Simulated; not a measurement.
Fm1.5+, configuration [Rn] 5f11 7s1.5 (fractional occupations, a model configuration).

All-electron calculation, Dirac Kohn-Sham, PBE, spin-unpolarised, spherical densities, finite nucleus; open shells are shared between the two j in proportion to 2j + 1; Fermi nuclear charge, rms radius 5.89 fm (estimated from 0.836 A^(1/3) + 0.57 fm). Program: a radial shooting solver on a logarithmic mesh with Libxc functionals.

Energy parts (Ry):
part                        energy
total                  -69761.0441
kinetic                 89782.0713
electron-nucleus      -184017.1868
Hartree                 25594.5619
exchange-correlation    -1120.4906

Orbitals (lengths in bohr, moments of r in powers of bohr; r(max) is where P^2 peaks):
orbital,occ.,eigenvalue (Ry),<r>,r(max),<r^2>,small-component weight
1s1/2,2,-10448.14,0.01201,0.006922,0.0002052,1.55e-01
2s1/2,2,-2017.037,0.04948,0.04254,0.002977,3.72e-02
2p1/2,2,-1953.829,0.03950,0.02952,0.002004,3.75e-02
2p3/2,4,-1524.149,0.05089,0.03955,0.003160,3.05e-02
3s1/2,2,-523.2067,0.1294,0.1207,0.01934,1.29e-02
3p1/2,2,-493.5845,0.1208,0.1110,0.01719,1.29e-02
3p3/2,4,-392.4396,0.1412,0.1307,0.02321,1.08e-02
3d3/2,4,-345.7318,0.1211,0.09983,0.01722,1.07e-02
3d5/2,6,-326.2962,0.1270,0.1049,0.01880,1.03e-02
4s1/2,2,-140.3683,0.2792,0.2676,0.08818,4.85e-03
4p1/2,2,-126.5249,0.2760,0.2626,0.08689,4.75e-03
4p3/2,4,-99.06818,0.3147,0.2998,0.1125,3.95e-03
4d3/2,4,-77.18638,0.3084,0.2864,0.1095,3.74e-03
4d5/2,6,-72.31110,0.3195,0.2967,0.1173,3.55e-03
4f5/2,6,-43.47846,0.3022,0.2476,0.1061,3.21e-03
4f7/2,8,-42.12433,0.3075,0.2520,0.1097,3.13e-03
5s1/2,2,-33.16001,0.5675,0.5444,0.3603,1.68e-03
5p1/2,2,-27.42687,0.5841,0.5551,0.3834,1.58e-03
5p3/2,4,-20.31394,0.6653,0.6291,0.4971,1.28e-03
5d3/2,4,-11.90762,0.7268,0.6655,0.6000,1.06e-03
5d5/2,6,-10.85304,0.7545,0.6886,0.6465,9.95e-04
5f5/2,4.71429,-1.66277,1.055,0.8128,1.353,5.45e-04
5f7/2,6.28571,-1.51039,1.089,0.8297,1.449,5.18e-04
6s1/2,2,-5.55698,1.244,1.138,1.728,4.14e-04
6p1/2,2,-3.82512,1.378,1.229,2.135,3.34e-04
6p3/2,4,-2.68725,1.639,1.440,3.028,2.34e-04
7s1/2,1.5,-1.04534,3.203,2.843,11.46,6.03e-05

The highest occupied level is 7s1/2 at -14.223 eV. The density falls to 0.001 e/bohr^3 at r = 4.41 bohr. Summed over all electrons, <r^2> = 66.11 bohr^2, which gives a Langevin (diamagnetic) susceptibility term of -52.4 x 10^-6 cm^3/mol. The electron density at the nucleus is 1.218e+07 e/bohr^3.

Cost: the run behind this took 0.16 s of wall time on one thread (processor not recorded).
